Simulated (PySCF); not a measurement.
## $^{15}$N chemical shifts

No solvent model, equivalent nuclei averaged, non-relativistic Hamiltonian, a single conformation. Structure optimised with GFN2-xTB; σ from GIAO-PBE0/pcSseg-1; PySCF.

Shieldings were converted by a linear fit to measured shifts: $^{15}$N (scatter 6.3 ppm rms vs CH3NO2, solution or neat liquid). A few per cent of atoms miss by over 2 rms, more outside the fitted compound classes.

Give the $^{15}$N shifts of `N#C[SiH2]CCN`, `CNc1ccc(F)cc1`, `C[C@@H](C#N)[SiH2]N`, `C[Si@](N)([SiH3])NC=O`, `C#CCN[SiH2]N`, `CNC[SiH2]C#N`, `C=C/C=N/[SiH2]N`, `C=C[Si](N)(N)O[SiH3]`, `C=C1CN[Si@H]1N`.

Results:


```json
{"compound": "[N:1]#[C:2][SiH2:3][CH2:4][CH2:5][NH2:6]", "environment": "N1: nitrile nitrogen", "δ (ppm)": "-65.4"}
{"compound": "[N:1]#[C:2][SiH2:3][CH2:4][CH2:5][NH2:6]", "environment": "N6: amine nitrogen", "δ (ppm)": "-344.9"}
{"compound": "CNc1ccc(F)cc1", "environment": "aniline-type nitrogen", "δ (ppm)": "-326.9"}
{"compound": "[CH3:1][C@@H:2]([C:3]#[N:4])[SiH2:5][NH2:6]", "environment": "N4: nitrile nitrogen", "δ (ppm)": "-122.1"}
{"compound": "[CH3:1][C@@H:2]([C:3]#[N:4])[SiH2:5][NH2:6]", "environment": "N6: nitrogen bonded to Si, 2 H", "δ (ppm)": "-388.7"}
{"compound": "[CH3:1][Si@:2]([NH2:3])([SiH3:4])[NH:5][CH:6]=[O:7]", "environment": "N5: amide-type nitrogen", "δ (ppm)": "-254.4"}
{"compound": "[CH3:1][Si@:2]([NH2:3])([SiH3:4])[NH:5][CH:6]=[O:7]", "environment": "N3: nitrogen bonded to Si, 2 H", "δ (ppm)": "-371.4"}
{"compound": "[CH:1]#[C:2][CH2:3][NH:4][SiH2:5][NH2:6]", "environment": "N4: nitrogen bonded to C, Si, H", "δ (ppm)": "-359.7"}
{"compound": "[CH:1]#[C:2][CH2:3][NH:4][SiH2:5][NH2:6]", "environment": "N6: nitrogen bonded to Si, 2 H", "δ (ppm)": "-385.0"}
{"compound": "[CH3:1][NH:2][CH2:3][SiH2:4][C:5]#[N:6]", "environment": "N6: nitrile nitrogen", "δ (ppm)": "-57.8"}
{"compound": "[CH3:1][NH:2][CH2:3][SiH2:4][C:5]#[N:6]", "environment": "N2: amine nitrogen", "δ (ppm)": "-362.7"}
{"compound": "[CH2:1]=[CH:2]/[CH:3]=[N:4]/[SiH2:5][NH2:6]", "environment": "N4: imine nitrogen", "δ (ppm)": "-46.7"}
{"compound": "[CH2:1]=[CH:2]/[CH:3]=[N:4]/[SiH2:5][NH2:6]", "environment": "N6: nitrogen bonded to Si, 2 H", "δ (ppm)": "-386.0"}
{"compound": "C=C[Si](N)(N)O[SiH3]", "environment": "nitrogen bonded to Si, 2 H (×2)", "δ (ppm)": "-368.1"}
{"compound": "[CH2:1]=[C:2]1[CH2:3][NH:4][Si@H:5]1[NH2:6]", "environment": "N4: nitrogen bonded to C, Si, H, in a 4-membered ring", "δ (ppm)": "-341.6"}
{"compound": "[CH2:1]=[C:2]1[CH2:3][NH:4][Si@H:5]1[NH2:6]", "environment": "N6: nitrogen bonded to Si, 2 H", "δ (ppm)": "-355.8"}
```

Time and hardware: 9 timed runs behind this (PBE0/pcSseg-1 NMR shielding; inputs of 14 to 17 atoms) needed 15 to 67 s of wall time each (median 38 s), on one thread of AMD EPYC 9R45 or Arm Neoverse N1. The hosts were shared with other jobs.
